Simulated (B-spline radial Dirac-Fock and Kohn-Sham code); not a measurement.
Scattering functions of Bh³⁸⁺

System: Bh³⁸⁺ in the configuration [Xe] 4f14 5d1 (predicted ground configuration).

The computed values come from a B-spline atomic structure program: relativistic Hartree-Fock (Dirac-Fock) wave functions, averaged over the configuration. f₀ is the Fourier transform of the spherical electron density, S the Waller-Hartree incoherent function, and s = sin θ/λ.

| s (Å⁻¹) | f₀ | S |
| --- | --- | --- |
| 0 | 69.000 | 0.000 |
| 0.05 | 68.897 | 0.087 |
| 0.1 | 68.589 | 0.346 |
| 0.15 | 68.082 | 0.768 |
| 0.2 | 67.385 | 1.339 |
| 0.25 | 66.507 | 2.040 |
| 0.3 | 65.464 | 2.851 |
| 0.35 | 64.270 | 3.752 |
| 0.4 | 62.945 | 4.721 |
| 0.45 | 61.506 | 5.739 |
| 0.5 | 59.973 | 6.790 |
| 0.6 | 56.703 | 8.942 |
| 0.7 | 53.283 | 11.103 |
| 0.8 | 49.843 | 13.237 |
| 0.9 | 46.487 | 15.326 |
| 1 | 43.290 | 17.352 |
| 1.1 | 40.299 | 19.296 |
| 1.2 | 37.536 | 21.140 |
| 1.4 | 32.695 | 24.482 |
| 1.6 | 28.676 | 27.389 |
| 1.8 | 25.338 | 29.976 |
| 2 | 22.560 | 32.359 |
| 2.5 | 17.578 | 37.764 |
| 3 | 14.643 | 42.545 |
| 3.5 | 12.789 | 46.604 |
| 4 | 11.314 | 49.839 |
| 5 | 8.683 | 54.371 |
| 6 | 6.718 | 57.448 |

f₀ starts at the number of electrons, 69, and has fallen to half at s ≈ 1.33 Å⁻¹. The sum of ⟨r²⟩ over the electrons is 5.603 bohr².
